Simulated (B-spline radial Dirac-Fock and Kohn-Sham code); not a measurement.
Compton profile of Md⁶⁺

System: the Md⁶⁺ ion, 1s2 2s2 2p6 3s2 3p6 3d10 4s2 4p6 4d10 4f14 5s2 5p6 5d10 5f9 6s2 6p6.

Method: the impulse approximation on Dirac-Fock orbitals of the configuration average with a finite nucleus. Computed with an atomic code on a B-spline grid. pz is in atomic units of momentum; subshell profiles are per electron, for a selection of subshells; open shells are spread over both j values by their weights.

```csv
pz,J total,J 3d3/2,J 3d5/2,J 5s1/2,J 6p3/2
0,8.577,0.0216,0.0225,0.194,0.328
0.14,8.559,0.0216,0.0225,0.193,0.328
0.21,8.536,0.0216,0.0225,0.192,0.328
0.3,8.491,0.0216,0.0225,0.190,0.327
0.42,8.402,0.0216,0.0225,0.187,0.323
0.61,8.188,0.0216,0.0225,0.179,0.309
0.88,7.735,0.0216,0.0225,0.164,0.266
1.3,6.850,0.0216,0.0225,0.136,0.163
1.8,5.931,0.0216,0.0225,0.0987,0.0632
2.6,4.952,0.0216,0.0225,0.0515,0.0212
3.7,3.719,0.0216,0.0225,0.0248,0.0173
5.3,2.446,0.0215,0.0224,0.0219,0.00414
7.7,1.688,0.0213,0.0222,0.0104,0.00218
11,1.061,0.0202,0.0209,0.00302,0.000684
16,0.5551,0.0163,0.0164,0.00198,0.000246
23,0.2703,0.00928,0.00883,0.000337,9.71e-05
33,0.1185,0.00308,0.00270,0.000246,1.79e-05
47,0.04775,0.000589,0.000461,5.64e-05,1.44e-05
67,0.01814,6.95e-05,4.66e-05,9.03e-06,4.89e-06
96,0.006864,5.80e-06,3.13e-06,7.74e-06,< 1e-6
```

J(0) = 8.577. The 6p3/2 subshell gives the largest part, 15 %.

Mean momentum ⟨p⟩ by subshell (a.u.): 1s1/2 135, 2s1/2 47.9, 2p1/2 61.5, 2p3/2 46.2, 3s1/2 23.2, 3p1/2 27.6, 3p3/2 23.0, 3d3/2 27.6, 3d5/2 26.4, 4s1/2 12.5, 4p1/2 14.1, 4p3/2 12.2, 4d3/2 13.8, 4d5/2 13.3, 4f5/2 14.8, 4f7/2 14.5, 5s1/2 6.51, 5p1/2 7.04, 5p3/2 6.15, 5d3/2 6.37, 5d5/2 6.12, 5f5/2 5.48, 5f7/2 5.36, 6s1/2 2.96, 6p1/2 3.08, 6p3/2 2.62.
